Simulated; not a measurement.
The mean radii <r> (bohr) of the occupied orbitals of an atom or ion are listed with their occupations. Calculated with a radial shooting solver on a logarithmic mesh with Libxc functionals: Dirac Kohn-Sham, BLYP, spin-unpolarised, spherical densities, point nucleus.

orbital  occ.      <r>
1s1/2       2  0.01063
2s1/2       2  0.04373
2p1/2       2  0.03450
2p3/2       4  0.04706
3s1/2       2   0.1153
3p1/2       2   0.1073
3p3/2       4   0.1297
3d3/2       4   0.1108
3d5/2       6   0.1171
4s1/2       2   0.2480
4p1/2       2   0.2445
4p3/2       4   0.2860
4d3/2       4   0.2781
4d5/2       6   0.2894
4f5/2       6   0.2696
4f7/2       8   0.2749
5s1/2       2   0.4959
5p1/2       2   0.5076
5p3/2       4   0.5920
5d3/2       4   0.6346
5d5/2       6   0.6615
6s1/2       2    1.053
6p1/2       2    1.148
6p3/2       4    1.409
5f5/2       6   0.8229
5f7/2       8   0.8455
7s1/2       2    2.915
6d3/2       4    2.137
6d5/2       1    2.375

Name the element and its charge. Open shells, if any, fill j = l - 1/2 first.

Answer. Z = 107, bohrium, charge 0: Bh in [Rn] 5f14 6d5 7s2. The 1s radius gives Z: for a bare nucleus <r> = (2 gamma + 1)/(2Z) with gamma = sqrt(1 - (Z/c)^2), 0.01051 bohr for Z = 107, and screening makes it slightly larger (0.01063 here). The occupations add up to 107, and the charge is Z minus that.

Time and hardware: the calculation behind this needed 0.22 s (wall time) on one thread (processor not recorded).
